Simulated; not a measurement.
Reaction (redistribution): `C[Se][AlH][F]` + `[OH][Hf]([F])([F])[Br]` → `C[Se][Hf]([OH])([F])[F]` + `[F][AlH][Br]`

Program: an electronic-structure code. Geometries: PBE0-D4/def2-TZVP. ΔE: electronic, gas phase. CCSD(T)/CBS is the MP2 limit (def2-TZVPP, def2-QZVPP) plus CCSD(T) − MP2 in def2-TZVPP, frozen cores. Functionals use def2-TZVPP. B3LYP here is the variant with VWN-RPA as its local correlation; programs differ in this. Elements past krypton have def2 core potentials. For Br, Hf, Se outer-core shells are correlated without core-valence functions, which leaves a few kJ/mol of doubt a bond. Scalar relativity is left out up to krypton. One conformer a species, not always the lowest.

```tsv
level	ΔE (kJ/mol)	difference from CCSD(T)/CBS
PBE-D4	24.2	2.6
r2SCAN-D4	24.0	2.4
PBE0-D4	25.0	3.4
B3LYP-D4	23.6	2.0
ωB97X-V	24.7	3.1
ωB97M-V	23.6	2.0
B2PLYP	23.2	1.6
PBE	24.8	3.2
r2SCAN	24.3	2.7
PBE0	25.7	4.1
B3LYP	24.5	2.9
HF/def2-TZVPP	27.9	6.3
MP2/def2-TZVPP	20.2	-1.4
SCS-MP2/def2-TZVPP	21.4	-0.2
CCSD/def2-TZVPP	22.6	1.0
CCSD(T)/def2-TZVPP	21.7	0.1
HF/def2-QZVPP	27.8	6.2
MP2/def2-QZVPP	20.1	-1.5
SCS-MP2/def2-QZVPP	21.4	-0.2
HF/CBS(def2)	27.8	6.2
MP2/CBS(def2)	20.1	-1.5
CCSD/CBS(def2)	22.5	0.9
CCSD(T)/CBS	21.6	0
```

Largest T1 diagnostic among the species: 0.014.

In def2-TZVPP, CCSD(T) changes the Hartree–Fock value by −6.2 kJ/mol (the triples alone add −0.9 kJ/mol) and MP2 changes it by −7.7 kJ/mol.

CCSD(T)/CBS has its own doubt, a few kJ/mol and more with outer-core shells, so smaller differences from it don't rank the levels.

Wall times of runs on species here (4 to 10 atoms): PBE-D4/def2-TZVPP single point (4 runs), 0.55 to 2.6 s each on 2 to 4 threads, plus one NVIDIA H100 GPU for one of the runs; PBE0-D4/def2-TZVP vibrational analysis (3 runs), 14 to 98 s each on 2 to 4 threads. The processor was AMD EPYC 7R13 (where recorded). Some hosts and some GPUs were shared with other jobs. The program was a development build.
